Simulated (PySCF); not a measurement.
PySCF was given this input:
```python
from pyscf import gto, scf, dft
import numpy

mol = gto.M(
    atom='''
C    -2.08539302   -0.43002418    0.05735758
Si   -0.22565362   -0.04653152    0.00620648
Cl    0.68040569   -1.19502435   -1.39062803
Cl    0.06775652    1.90072752   -0.45554951
Cl    0.60976201   -0.42568869    1.80882858
H    -2.26630565   -1.46926637    0.31744164
H    -2.59468576    0.18660249    0.79274175
H    -2.55221147   -0.24599592   -0.90628735
''',
    basis='aug-cc-pvdz',
    verbose=4,
)
print('smallest overlap eigenvalue', numpy.linalg.eigvalsh(mol.intor('int1e_ovlp'))[0])

mf = dft.RKS(mol)
mf.xc = 'lda,vwn'
mf = mf.density_fit(auxbasis='def2-universal-jkfit')
mf.kernel()
```

What does this run give for the HOMO energy, dipole moment, total energy, HOMO-LUMO gap, Mulliken (on the basis functions themselves) charges in atom order?


The HOMO energy is -7.94 eV and the dipole moment is 1.83 D. The total energy comes out as -3408.421275 Ry and the HOMO-LUMO gap comes out as 6.68 eV. The Mulliken (on the basis functions themselves) charges in atom order is C1 0.96, Si2 0.55, Cl3 -0.18, Cl4 -0.18, Cl5 -0.18, H6 -0.32, H7 -0.32, H8 -0.32. The positive carbon and negative hydrogens are an artefact of Mulliken's partition with the diffuse functions of aug-cc-pVDZ, not the real polarity of the methyl group.
